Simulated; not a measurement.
Results of a calculation; reference values are marked as such.
Valence configurations of Ds (all share [Rn]). Code: a radial shooting solver on a logarithmic mesh with Libxc functionals. Model: Dirac Kohn-Sham, PBE, spin-unpolarised, spherical densities, finite nucleus; open shells fill j = l - 1/2 first; Fermi nuclear charge, rms radius 6.05 fm (estimated from 0.836 A^(1/3) + 0.57 fm). Energies are relative to 5f14 6d9 7s1; eigenvalues in eV.

valence	E (eV)	e(5f5/2)	e(5f7/2)	e(6d3/2)	e(6d5/2)	e(7p1/2)
5f14 6d9 7s1	0.000	-57.734	-52.378	-7.208	-4.812	-
5f13 6d9 7s2	47.770	-65.333	-59.835	-9.159	-6.415	-
5f12 6d9 7s1 7p2	115.93	-75.880	-70.236	-13.645	-10.459	-4.162
5f14 6d9 7p1	5.794	-58.989	-53.634	-8.340	-5.892	-2.962
5f14 6d8 7s2	-3.018	-59.100	-53.743	-8.069	-5.579	-
5f14 6d10	3.311	-56.519	-51.165	-6.451	-4.144	-
5f12 6d8 7s1 7p3	125.98	-80.306	-74.658	-17.176	-13.812	-5.959
5f14 6d9.5 7s0.5	1.621	-57.107	-51.752	-6.816	-4.465	-
5f14 6d8 7s1 7p1	2.986	-60.377	-55.020	-9.203	-6.661	-3.198
5f11 6d8 7s2 7p3	190.95	-88.914	-83.119	-19.816	-16.100	-6.425

A standard periodic table (an extrapolation for this element) lists [Rn] 5f14 6d9 7s1 as the ground configuration; this level of theory puts 5f14 6d8 7s2 lower, by 3.018 eV. The energies are those of spherical spin-averaged densities, not of single terms.

Time and hardware: 10 timed runs behind this took 0.19 to 0.21 s of wall time each (median 0.2 s), on one thread (processor not recorded).
